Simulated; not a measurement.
A set of 12 reactions (group exchange), with CCSD(T)/CBS values in kJ/mol:

```csv
reaction,ΔE
`F[CH]([AlH2])[SiH3]` + `ClCCCl` → `[AlH2][CH2]Cl` + `FC([SiH3])CCl`,-1.2
`[AlH2][NH][SiH2][SiH3]` + `COB[SiH3]` → `COB[SiH2][SiH3]` + `[AlH2][NH][SiH3]`,-11.1
`C=C=[N][AlH2]` + `CBNC` → `CN[BH][AlH2]` + `C=C=NC`,220.7
`[NH]=[Mo](=[NH])([NH2])[F]` + `NC(O)(F)F` → `[NH]=[Mo](=[NH])([OH])[F]` + `NC(N)(F)F`,-28.2
`CNBO` + `C[SiH](O)O[SiH](O)O` → `C[SiH](O)O[Si](C)(O)O` + `NBO`,-80.0
`OCC(F)[SiH3]` + `[GaH3]` → `F[CH]([SiH3])[GaH2]` + CH₃OH,-3.6
`[AlH2][NH][SiH2][SiH3]` + `CCNCF` → `FCNC[SiH3]` + `C[SiH2][NH][AlH2]`,-30.4
`CC(F)[SiH2][SiH3]` + `BF` → `FB[SiH2][SiH3]` + `CCF`,-3.4
`C=C(O)BF` + `C=CF` → `C=C(O)C(=C)F` + `BF`,27.1
`[CH3][GaH][B]1CC1` + BH₃ → `BB1CC1` + `[CH3][GaH2]`,-11.2
`O[Si](O)(F)Cl` + `C=C[SiH](O)Cl` → `O[SiH](Cl)/C=C\[Si](O)(O)Cl` + H–F,132.2
`C[O][In]([CH3])[SH]` + `CC(N)S` → `C[O][InH][CH3]` + `NC(S)CS`,147.8
```

Program: an electronic-structure code. Geometries: PBE0-D4/def2-TZVP. ΔE: electronic, gas phase. CCSD(T)/CBS adds triple-zeta CCSD(T) − MP2 to the extrapolated MP2 energy (def2 sets, frozen cores). This one scheme is used for every species. DFT in def2-TZVPP. B3LYP here is the variant with VWN-RPA as its local correlation; programs differ in this. def2 core potentials past Kr. For Ga, In, Mo outer-core shells are correlated without core-valence functions, which leaves a few kJ/mol of doubt a bond. Scalar relativity is left out up to krypton. One conformer a species, not always the lowest.

Q: Give the mean, mean absolute and largest difference (level minus CCSD(T)/CBS, kJ/mol) for: r2SCAN-D4, ωB97X-V, ωB97M-V, PBE, PBE0, B3LYP, HF/def2-TZVPP, MP2/def2-TZVPP, CCSD/def2-TZVPP, CCSD(T)/def2-TZVPP, MP2/def2-QZVPP, SCS-MP2/def2-QZVPP, HF/CBS(def2), MP2/CBS(def2). (Best estimate.)

A: The calculation gave: 
```tsv
level	mean	mean absolute	largest
r2SCAN-D4	-1.5	4.6	-19.3
ωB97X-V	-0.4	3.8	10.5
ωB97M-V	-0.5	3.8	-10.1
PBE	-3.2	7.1	-23.7
PBE0	-1.3	5.0	-17.0
B3LYP	1.1	5.8	20.6
HF/def2-TZVPP	7.7	9.1	48.6
MP2/def2-TZVPP	0.8	3.4	12.1
CCSD/def2-TZVPP	1.7	2.2	9.4
CCSD(T)/def2-TZVPP	0.5	1.6	5.8
MP2/def2-QZVPP	0.5	3.5	13.4
SCS-MP2/def2-QZVPP	1.6	3.3	8.1
HF/CBS(def2)	7.8	9.6	51.9
MP2/CBS(def2)	0.3	4.2	14.1
```

The largest T1 diagnostic in the set is 0.022, for `[NH]=[Mo](=[NH])([OH])[F]` (customary mark 0.02).

CCSD(T)/CBS is a level of theory with its own doubt, and the functionals carry their triple-zeta basis error, so these figures describe this set and don't rank the functionals.

Wall times of runs on species here (2 to 18 atoms): PBE0-D4/def2-TZVPP single point (46 runs), 0.15 to 9.5 s each on 2 to 4 threads, plus one NVIDIA H100 GPU for 4 of the runs; wB97X-V/def2-TZVPP single point (46 runs), 0.4 to 15 s each on 2 to 4 threads, plus one NVIDIA H100 GPU for 4 of the runs; MP2/def2-QZVPP single point (38 runs), 4.2 to 47 s each on 2 to 4 threads, plus one NVIDIA H100 GPU for 4 of the runs; CCSD(T)/def2-TZVPP single point (46 runs), 0.25 s to 16 min each on 2 to 4 threads, plus one NVIDIA H100 GPU for 6 of the runs. They ran on various AMD EPYC, Arm Neoverse and Intel Xeon processors (where recorded). Some hosts and some GPUs were shared with other jobs. The program was a development build.
